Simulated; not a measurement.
Gas-phase electronic energies from the program, PBE0-D4/def2-TZVP geometries. CBS: MP2 limit from def2 TZ/QZ plus the TZ coupled-cluster correction, frozen cores. DFT in def2-TZVPP. B3LYP here is the variant with VWN-RPA as its local correlation; programs differ in this. One conformer a species, not always the lowest.

`OC1[SiH2]N[SiH2]1` → `N[Si]1(O)C[SiH2]1`  (isomerisation)

| level | ΔE (kJ/mol) |
| --- | --- |
| PBE-D4 | -77.0 |
| B3LYP-D4 | -65.1 |
| MP2/def2-TZVPP | -68.5 |
| CCSD(T)/def2-TZVPP | -66.1 |

Question: What does CCSD(T)/CBS give? (Best estimate.)

Answer: The calculation gave: -66.9 kJ/mol. The listed levels differ from it by -10.1, 1.8, -1.6, 0.8 kJ/mol.

Largest T1 diagnostic among the species: 0.012.

From PBE to PBE0 (25 % exact exchange), in def2-TZVPP and without D4, ΔE moves by +5.7 kJ/mol. In def2-TZVPP, CCSD(T) changes the Hartree–Fock value by −18.9 kJ/mol (the triples alone add −3.1 kJ/mol) and MP2 changes it by −21.3 kJ/mol.

CCSD(T)/CBS has its own doubt, a few kJ/mol and more with outer-core shells, so smaller differences from it don't rank the levels.

Wall-clock times of runs on species here (12 atoms): PBE-D4/def2-TZVPP single point (2 runs), 2.9 to 3 s each; PBE0-D4/def2-TZVP vibrational analysis, 3.2 min. They ran on 4 threads of Arm Neoverse V2 or Intel Xeon Platinum 8259CL. The hosts were shared with other jobs. The program was a development build.
